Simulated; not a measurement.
Results of a calculation; reference values are marked as such.
Ionisation of the francium ion Fr49+, [Kr] 4d2, to [Kr] 4d1 as the strength of local exchange is varied. Level of theory: scalar-relativistic Kohn-Sham, Slater X-alpha exchange (alpha = 2/3 is LDA exchange), no correlation, spin-polarised, spherical densities, point nucleus; open shells are filled with parallel spins first (spin-orbit coupling, left out, can overturn this in heavy ions) (a radial shooting solver on a logarithmic mesh with Libxc functionals).

| alpha | E(Fr49+) (hartree) | exchange (hartree) | IE (eV) | -e of the level emptied (eV) | <r> of it (bohr) |
|---|---|---|---|---|---|
| 0.667 | -22526.4790 | -308.4501 | 2681.6 | 2648.9 (4d) | 0.3296 |
| 0.773 | -22575.9944 | -358.0565 | 2697.2 | 2664.7 (4d) | 0.3286 |
| 0.801 | -22589.0876 | -371.1869 | 2701.3 | 2668.9 (4d) | 0.3283 |
| 0.818 | -22597.0399 | -379.1645 | 2703.8 | 2671.4 (4d) | 0.3281 |
| 0.887 | -22629.3384 | -411.5867 | 2714.0 | 2681.7 (4d) | 0.3275 |
| 0.956 | -22661.6717 | -444.0772 | 2724.2 | 2692.0 (4d) | 0.3268 |
| 1.028 | -22695.4479 | -478.0534 | 2734.9 | 2702.8 (4d) | 0.3261 |
| 1.05 | -22705.7760 | -488.4498 | 2738.1 | 2706.1 (4d) | 0.3259 |

NIST Atomic Spectra Database: 2706 eV (theoretical). The Delta-SCF value meets it near alpha = 0.83. Open shells are spherical and high-spin; term and fine-structure splittings are not resolved. Spin-orbit splitting is averaged out at the scalar-relativistic level.

Cost: 16 timed runs behind this needed 0.15 to 0.18 s of wall time each (median 0.16 s), on one thread (processor not recorded).
